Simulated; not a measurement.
PBE against PBE0 for [H8NSi3]+. Each level is taken at its own relaxed geometries (where no basis is named, def2-TZVP; DFT functionals carry a dispersion term only where D3 is named).

The structure compared is the lowest at PBE0 among those that both levels reach and that pass the checks made (modes over 15 cm⁻¹, clear bonding, no singlet with degenerate open orbitals and, where defined, T1 under 0.022 for singlets or 0.03 for open shells and <S²> within 0.1 of the pure value). Its geometry at PBE0:

```xyz
12

Si    -1.5874     0.9365    -0.0606
N     -0.1792     0.1058    -0.0069
Si    -0.1466    -1.7038     0.1268
Si     1.4263     0.9489    -0.0779
H     -1.5577     2.4024    -0.1721
H     -2.8610     0.2044     0.0033
H      0.5253    -2.1937    -1.0929
H     -1.5669    -2.1095     0.2061
H      0.6105    -2.0077     1.3571
H      2.1112     0.6350     1.1915
H      1.1010     2.3850    -0.2188
H      2.1247     0.3968    -1.2555
```
Charge +1, spin multiplicity 1.

```
quantity                                                PBE  B3LYP (VWN5)   PBE0  PBE − PBE0
----------------------------------------------------  -----  ------------  -----  ----------
triplet above singlet (kcal/mol)                       54.7          58.2   57.2        -2.5
shortest N–Si bond of the singlet (Å)                 1.652         1.640  1.636      +0.017
longest N–Si bond of the singlet (Å)                  1.832         1.826  1.815      +0.017
mean Si–H bond of the singlet (Å)                     1.485         1.471  1.476      +0.010
highest mode of the singlet (cm⁻¹)                     2280          2353   2349         -68
harmonic zero-point energy of the singlet (kcal/mol)  44.84         46.56  46.39       -1.55
```

Energy differences are electronic, without zero-point terms. Open shells are unrestricted. Singlets are unrestricted at PBE, B3LYP (VWN5), PBE0. Only some starts were tried; other isomers or loose complexes may lie lower. Modes are matched by rank, not by symmetry. The multiplicity alone is fixed; the levels may sit in different spatial states. 

PBE0 is itself an approximate functional, so these are differences between two approximations. Differences are taken before rounding.
Like structures have the same bonds, angles within 12° and torsions within 30°; open shells and d-metal species must also agree within 0.045 Å and 12 % in the top mode, and such a diatomic may not be both longer by over 0.015 Å and stiffer by over 3 % at one level, to screen out the grossest mismatches of electronic state.
Bonds are judged by distance (1.2 times the sum of covalent radii, 1.32 for bridging hydrogen, 1.5 where pieces are held stiffly; atoms across a flat four-ring of two O, N, S or halogen bridges, and doubly bridged s-block atoms, are not joined).
